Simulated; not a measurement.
Results of a calculation; reference values are marked as such.
Fl, 114 electrons, occupied as [Rn] 5f14 6d10 7s1 7p2 7d1 (a chosen configuration; the ground configuration is not known). Level of theory: Dirac Kohn-Sham, PBE, spin-unpolarised, spherical densities, point nucleus; open shells fill j = l - 1/2 first (a radial shooting solver on a logarithmic mesh with Libxc functionals).

Radial electron density D(r) = 4 pi r^2 rho(r):

r (bohr)   D(r) (e/bohr)
0.0004402          41.18
0.0005249          49.06
0.000631           58.67
0.0007524          69.30
0.0008972          81.40
0.00107            95.00
0.001286           110.7
0.001533           127.0
0.001829           144.1
0.00218            161.3
0.002621           178.6
0.003125           193.3
0.003727           204.9
0.004444           212.0
0.005342           213.8
0.00637            209.7
0.007595           200.7
0.009057           189.3
0.01089            178.7
0.01298            174.5
0.01548            179.5
0.01846            193.9
0.02219            214.0
0.02646            228.9
0.03155            230.9
0.03762            218.1
0.04522            199.3
0.05392            193.1
0.0643             207.4
0.07667            230.3
0.09216            234.9
0.1099             208.6
0.131              174.9
0.1563             166.8
0.1878             182.7
0.224              181.2
0.2671             143.5
0.3185             97.96
0.3828             77.87
0.4565             78.87
0.5443             74.54
0.6491             58.79
0.7802             41.09
0.9303             29.49
1.109              21.90
1.323              16.00
1.59               10.85
1.896              6.947
2.261              4.067
2.696              2.135
3.241             0.9554
3.864             0.4001
4.608             0.1732
5.495             0.1050
6.605             0.1018
7.876             0.1111
9.391             0.1091
11.2             0.08646
13.46            0.04908
16.05            0.02118
19.14           0.006703
22.82           0.001455
27.43          0.0001860

D(r) has 6 maxima, at r = 0.00513, 0.0296, 0.0864, 0.205, 0.471, 8.46 bohr, and minima at 0.0130, 0.0522, 0.149, 0.402, 6.05 bohr, inside which lie 2.29, 10.49, 30.25, 63.76, 113.17 electrons.

Timing: the calculation behind this needed 0.26 s (wall time) on one thread (processor not recorded).
